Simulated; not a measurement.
All values below come from r2SCAN/cc-pVTZ // B3LYP-D3(BJ)/def2-TZVP.

Input:
```yaml
crystal:
  periodic: [false, false, false]
  atoms:
    - { symbol: N, position_ang: [2.926639, -0.812846, 0.964506] }
    - { symbol: C, position_ang: [1.741701, -0.483497, 0.725688] }
    - { symbol: N, position_ang: [0.616238, -0.170722, 0.498923] }
    - { symbol: Si, position_ang: [-1.122484, 0.311679, 0.149858] }
    - { symbol: H, position_ang: [-0.920193, 1.505469, -0.683515] }
    - { symbol: H, position_ang: [-1.614141, -0.891126, -0.537257] }
    - { symbol: H, position_ang: [-1.627751, 0.541048, 1.510999] }
basis:
  gaussian: { orbitals: cc-pVTZ }
hamiltonian:
  xc: r2scan
total_charge: 1
magnetization:
  spin_polarized: true
  initial_magnetization: 2
```

Output:

```
WARN dft: RAYON_NUM_THREADS=2 ignored (pool sized by the plan → 2); use --threads N
Functional definition: r2SCAN
969 factors; their error is unknown
mean field evaluation 1: about -11899.9190 eV, gradient 6.8e1 eV
mean field evaluation 2: about -11389.2224 eV, gradient 2.2e2 eV
mean field evaluation 4: about -11915.3207 eV, gradient 5.2e1 eV
mean field evaluation 8: about -11930.9848 eV, gradient 7.3e-1 eV
mean field evaluation 16: about -11930.9606 eV, gradient 6.8e-4 eV
mean field -11930.96063344 eV, -438.4547161832 hartree, gradient 5.0e-5 eV, S^2 2.059901; 0 other end points of the search recorded, 0 dependent functions left out
reference -11930.96064568 eV, -438.4547166331 hartree; 19, 17 occupied and 147, 149 virtual orbitals, 969 factors
Total energy: -11930.96064568 eV, -438.4547166331 hartree
```
